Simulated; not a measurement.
Ionisation of neutral polonium, [Hg] 6p4, to [Hg] 6p3 as the strength of local exchange is varied. Method: scalar-relativistic Kohn-Sham, Slater X-alpha exchange (alpha = 2/3 is LDA exchange), no correlation, spin-polarised, spherical densities, finite nucleus; open shells are filled with parallel spins first (spin-orbit coupling, left out, can overturn this in heavy ions); Fermi nuclear charge, rms radius 5.5628 fm; computed with a radial shooting solver on a logarithmic mesh with Libxc functionals.

alpha  E(Po) (hartree)  exchange (hartree)  IE (eV)  -e of the level emptied (eV)  <r> of it (bohr)
0.551      -22098.3205           -314.8971    6.335                    3.238 (6p)             3.005
0.667      -22165.1451           -382.3771    7.077                    3.926 (6p)             2.900
0.705      -22187.0811           -404.5720    7.330                    4.164 (6p)             2.868
0.721      -22196.3240           -413.9304    7.438                    4.266 (6p)             2.855
0.855      -22273.8882           -492.6139    8.378                    5.164 (6p)             2.750
1.01       -22363.9532           -584.3109    9.539                    6.294 (6p)             2.642

NIST Atomic Spectra Database: 8.418 eV (measured). The Delta-SCF value meets it near alpha = 0.86. Open shells are spherical and high-spin; term and fine-structure splittings are not resolved. Spin-orbit splitting is averaged out at the scalar-relativistic level.

Cost: 12 timed runs behind this took 0.26 to 0.28 s of wall time each (median 0.27 s), on one thread (processor not recorded).
